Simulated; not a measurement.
The numbers below are computed, except where a source is named.
Bk4+, configuration [Rn] 5f7 (the NIST ground configuration).

Level of theory: scalar-relativistic Kohn-Sham, PBE, spin-polarised, spherical densities, finite nucleus; open shells are filled with parallel spins first (spin-orbit coupling, left out, can overturn this in heavy ions); Fermi nuclear charge, rms radius 5.82 fm (estimated from 0.836 A^(1/3) + 0.57 fm) (a radial shooting solver on a logarithmic mesh with Libxc functionals).

Energy parts (eV):
part                       energy
total                  -871998.62
kinetic                1048687.07
electron-nucleus      -2224478.22
Hartree                 317901.96
exchange-correlation    -14109.43

Orbitals (lengths in bohr, moments of r in powers of bohr; <r^-3> diverges for s and p1/2):
| orbital | occ. | eigenvalue (eV) | <r> | <r^-3> | <1/r> |
|---|---|---|---|---|---|
| 1s down | 1 | -132104.2 | 0.01260 | - | 135.3 |
| 1s up | 1 | -132104.2 | 0.01260 | - | 135.3 |
| 2s up | 1 | -25253.45 | 0.05285 | - | 31.93 |
| 2s down | 1 | -25253.42 | 0.05285 | - | 31.93 |
| 2p up | 3 | -20587.02 | 0.04999 | 59690 | 25.86 |
| 2p down | 3 | -20586.99 | 0.04999 | 59690 | 25.86 |
| 3s up | 1 | -6518.804 | 0.1365 | - | 11.71 |
| 3s down | 1 | -6517.857 | 0.1365 | - | 11.71 |
| 3p up | 3 | -5239.072 | 0.1419 | 14780 | 10.02 |
| 3p down | 3 | -5238.071 | 0.1419 | 14790 | 10.02 |
| 3d up | 5 | -4215.265 | 0.1295 | 1561 | 9.236 |
| 3d down | 5 | -4214.479 | 0.1295 | 1561 | 9.237 |
| 4s up | 1 | -1745.493 | 0.2939 | - | 5.129 |
| 4s down | 1 | -1744.895 | 0.2939 | - | 5.128 |
| 4p up | 3 | -1328.126 | 0.3188 | 4000 | 4.449 |
| 4p down | 3 | -1327.633 | 0.3188 | 3998 | 4.448 |
| 4d up | 5 | -938.5708 | 0.3298 | 389.1 | 4.016 |
| 4d down | 5 | -938.0190 | 0.3297 | 388.9 | 4.016 |
| 4f up | 7 | -537.3647 | 0.3214 | 88.92 | 3.678 |
| 4f down | 7 | -536.4670 | 0.3213 | 88.90 | 3.678 |
| 5s up | 1 | -432.7046 | 0.6017 | - | 2.351 |
| 5s down | 1 | -429.7546 | 0.6000 | - | 2.361 |
| 5p up | 3 | -300.5634 | 0.6796 | 1001 | 2.012 |
| 5p down | 3 | -296.7485 | 0.6773 | 1012 | 2.022 |
| 5d up | 5 | -169.4504 | 0.7863 | 81.53 | 1.689 |
| 5d down | 5 | -164.9337 | 0.7839 | 82.54 | 1.697 |
| 6s up | 1 | -98.9210 | 1.290 | - | 1.029 |
| 6s down | 1 | -94.8940 | 1.305 | - | 1.015 |
| 6p up | 3 | -65.5585 | 1.566 | 179.1 | 0.8272 |
| 6p down | 3 | -62.6439 | 1.594 | 168.4 | 0.8088 |
| 5f up | 7 | -49.3334 | 1.103 | 10.20 | 1.185 |
| 5f down | 0 | -44.8550 | 1.128 | 9.979 | 1.169 |

The highest occupied level is 5f up at -49.333 eV. The density falls to 0.001 e/bohr^3 at r = 3.25 bohr. Summed over all electrons, <r^2> = 45.72 bohr^2, which gives a Langevin (diamagnetic) susceptibility term of -36.2 x 10^-6 cm^3/mol. The spin density at the nucleus is -22.1 e/bohr^3 (1s 0.1, 2s -3.9, 3s -29.1, 4s 27.8, 5s -105.7, 6s 88.8). For comparison, the ionisation energy in NIST's Atomic Spectra Database is 56 eV (theoretical). In exact Kohn-Sham theory the highest level is minus the ionisation energy, but local and semilocal functionals leave it too shallow, through self-interaction and a potential that decays too fast; potentials with the right tail come closer.

Run on one thread of a shared host, so times are rough (Arm Neoverse V2): 0.31 s of CPU time, 0.31 s wall, 15 iterations on 2228 mesh points.
